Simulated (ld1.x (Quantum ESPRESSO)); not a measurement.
**Cm: PAW pseudisation with LDA (PZ), fully relativistic reference atom.**

| Item | Value |
| --- | --- |
| Element | Cm (Z = 96) |
| Generator | ld1.x (Quantum ESPRESSO) 7.5 |
| Type | PAW |
| Functional | LDA (PZ) |
| Relativity | fully relativistic |
| Frozen core | [Xe] 4f14 |
| Valence charge | 28 |
| Reference configuration | 5d10 5f7 6s2 6p6 6d1 7s2 7p0 |
| Partial waves | 6s (bound): rcut 1.70, rcutus 1.95 bohr; 7s (bound): rcut 1.70, rcutus 1.95 bohr; 6p (bound): rcut 2.25, rcutus 2.70 bohr; 7p (bound, empty): rcut 2.25, rcutus 2.70 bohr; 5d (bound): rcut 1.05, rcutus 1.25 bohr; 6d (bound): rcut 1.05, rcutus 1.25 bohr; 5f (bound): rcut 1.25, rcutus 1.50 bohr; 5f channel at -0.15 Ry: rcut 1.25, rcutus 1.50 bohr |
| Local potential | all-electron potential smoothed inside 2.10 bohr (lloc = -1) |
| Core correction | Bessel-smoothed model core inside 0.90 bohr |
| Augmentation charge | PSQ, radius 1.20 bohr |

Open shells are filled in proportion to 2j + 1 (rel_dist='average').

What the tests gave:

| Quantity | Value |
| --- | --- |
| Configuration tests | test run stopped at test 3 of 7 (negative rho) |
| Density cutoff estimated by the generator | 399 Ry |

The ghost test of this file was not conclusive.

Generation and tests took about 9.1 s on one core of a shared server CPU.
